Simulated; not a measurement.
Consider the isomerisation: `OC(F)(CF)CF` → `COC(F)C(F)F`.

Computed with an electronic-structure code on PBE0-D4/def2-TZVP structures; ΔE is electronic, products minus reactants. CCSD(T)/CBS adds triple-zeta CCSD(T) − MP2 to the extrapolated MP2 energy (def2 sets, frozen cores). Functionals use def2-TZVPP. B3LYP here is the variant with VWN-RPA as its local correlation; programs differ in this. HSE06 is defined as in plane-wave codes. Each species was taken in one conformer, which may not be the lowest.

```json
{"level": "LDA (SPW92)", "ΔE (kJ/mol)": "29.9", "difference from CCSD(T)/CBS": "-4.4"}
{"level": "PBE-D4", "ΔE (kJ/mol)": "27.4", "difference from CCSD(T)/CBS": "-6.9"}
{"level": "revPBE-D4", "ΔE (kJ/mol)": "27.5", "difference from CCSD(T)/CBS": "-6.8"}
{"level": "BLYP-D4", "ΔE (kJ/mol)": "25.5", "difference from CCSD(T)/CBS": "-8.8"}
{"level": "B97M-V", "ΔE (kJ/mol)": "28.7", "difference from CCSD(T)/CBS": "-5.6"}
{"level": "PBE0-D4", "ΔE (kJ/mol)": "29.3", "difference from CCSD(T)/CBS": "-5.0"}
{"level": "B3LYP-D4", "ΔE (kJ/mol)": "27.1", "difference from CCSD(T)/CBS": "-7.2"}
{"level": "r2SCANh-D4", "ΔE (kJ/mol)": "28.8", "difference from CCSD(T)/CBS": "-5.5"}
{"level": "r2SCAN0-D4", "ΔE (kJ/mol)": "29.5", "difference from CCSD(T)/CBS": "-4.8"}
{"level": "BHLYP-D4", "ΔE (kJ/mol)": "27.9", "difference from CCSD(T)/CBS": "-6.4"}
{"level": "CAM-B3LYP-D4", "ΔE (kJ/mol)": "28.0", "difference from CCSD(T)/CBS": "-6.3"}
{"level": "ωB97X-V", "ΔE (kJ/mol)": "29.3", "difference from CCSD(T)/CBS": "-5.0"}
{"level": "ωB97M-V", "ΔE (kJ/mol)": "31.8", "difference from CCSD(T)/CBS": "-2.5"}
{"level": "PBE-QIDH", "ΔE (kJ/mol)": "30.8", "difference from CCSD(T)/CBS": "-3.5"}
{"level": "PBE", "ΔE (kJ/mol)": "26.0", "difference from CCSD(T)/CBS": "-8.3"}
{"level": "revPBE", "ΔE (kJ/mol)": "23.4", "difference from CCSD(T)/CBS": "-10.9"}
{"level": "BLYP", "ΔE (kJ/mol)": "22.2", "difference from CCSD(T)/CBS": "-12.1"}
{"level": "B3LYP", "ΔE (kJ/mol)": "24.8", "difference from CCSD(T)/CBS": "-9.5"}
{"level": "r2SCANh", "ΔE (kJ/mol)": "28.6", "difference from CCSD(T)/CBS": "-5.7"}
{"level": "r2SCAN0", "ΔE (kJ/mol)": "29.3", "difference from CCSD(T)/CBS": "-5.0"}
{"level": "HSE06", "ΔE (kJ/mol)": "27.9", "difference from CCSD(T)/CBS": "-6.4"}
{"level": "BHLYP", "ΔE (kJ/mol)": "26.3", "difference from CCSD(T)/CBS": "-8.0"}
{"level": "CAM-B3LYP", "ΔE (kJ/mol)": "26.9", "difference from CCSD(T)/CBS": "-7.4"}
{"level": "LC-ωPBE", "ΔE (kJ/mol)": "31.1", "difference from CCSD(T)/CBS": "-3.2"}
{"level": "RPA@PBE/def2-TZVPP", "ΔE (kJ/mol)": "29.3", "difference from CCSD(T)/CBS": "-5.0"}
{"level": "HF/def2-SVP", "ΔE (kJ/mol)": "19.4", "difference from CCSD(T)/CBS": "-14.9"}
{"level": "MP2/def2-SVP", "ΔE (kJ/mol)": "29.1", "difference from CCSD(T)/CBS": "-5.2"}
{"level": "CCSD/def2-SVP", "ΔE (kJ/mol)": "26.7", "difference from CCSD(T)/CBS": "-7.6"}
{"level": "CCSD(T)/def2-SVP", "ΔE (kJ/mol)": "26.5", "difference from CCSD(T)/CBS": "-7.8"}
{"level": "HF/def2-TZVPP", "ΔE (kJ/mol)": "20.9", "difference from CCSD(T)/CBS": "-13.4"}
{"level": "MP2/def2-TZVPP", "ΔE (kJ/mol)": "33.1", "difference from CCSD(T)/CBS": "-1.2"}
{"level": "SCS-MP2/def2-TZVPP", "ΔE (kJ/mol)": "30.2", "difference from CCSD(T)/CBS": "-4.1"}
{"level": "CCSD/def2-TZVPP", "ΔE (kJ/mol)": "30.5", "difference from CCSD(T)/CBS": "-3.8"}
{"level": "CCSD(T)/def2-TZVPP", "ΔE (kJ/mol)": "30.8", "difference from CCSD(T)/CBS": "-3.5"}
{"level": "HF/def2-QZVPP", "ΔE (kJ/mol)": "20.3", "difference from CCSD(T)/CBS": "-14.0"}
{"level": "MP2/def2-QZVPP", "ΔE (kJ/mol)": "34.9", "difference from CCSD(T)/CBS": "0.6"}
{"level": "SCS-MP2/def2-QZVPP", "ΔE (kJ/mol)": "32.0", "difference from CCSD(T)/CBS": "-2.3"}
{"level": "HF/CBS(def2)", "ΔE (kJ/mol)": "20.2", "difference from CCSD(T)/CBS": "-14.1"}
{"level": "MP2/CBS(def2)", "ΔE (kJ/mol)": "36.6", "difference from CCSD(T)/CBS": "2.3"}
{"level": "CCSD/CBS(def2)", "ΔE (kJ/mol)": "34.0", "difference from CCSD(T)/CBS": "-0.3"}
{"level": "CCSD(T)/CBS", "ΔE (kJ/mol)": "34.3", "difference from CCSD(T)/CBS": "0"}
```

Largest T1 diagnostic among the species: 0.012.

In def2-TZVPP, CCSD(T) changes the Hartree–Fock value by +9.9 kJ/mol (the triples alone add +0.3 kJ/mol) and MP2 changes it by +12.2 kJ/mol. Leaving LDA and LC-ωPBE aside and taking each functional with its dispersion term where it has one, the values spread over 6.2 kJ/mol, from BLYP-D4 to ωB97M-V. LDA lies +3.9 kJ/mol from PBE without D4.

CCSD(T)/CBS has its own doubt, a few kJ/mol and more with outer-core shells, so smaller differences from it don't rank the levels.

Wall-clock times of runs on species here (12 atoms): revPBE-D4/def2-TZVPP single point (2 runs), 1.5 to 2.1 s each; LC-wPBE/def2-TZVPP single point (2 runs), 1.8 to 2.7 s each; B3LYP-D4/def2-TZVPP single point (2 runs), 3.2 to 5 s each; wB97X-V/def2-TZVPP single point (2 runs), 5 to 8 s each; MP2/def2-QZVPP single point (2 runs), 19 to 29 s each; CCSD(T)/def2-TZVPP single point (2 runs), 5.7 to 8.4 min each. They ran on 4 to 8 threads of Arm Neoverse V2. The hosts were shared with other jobs. The program was a development build.
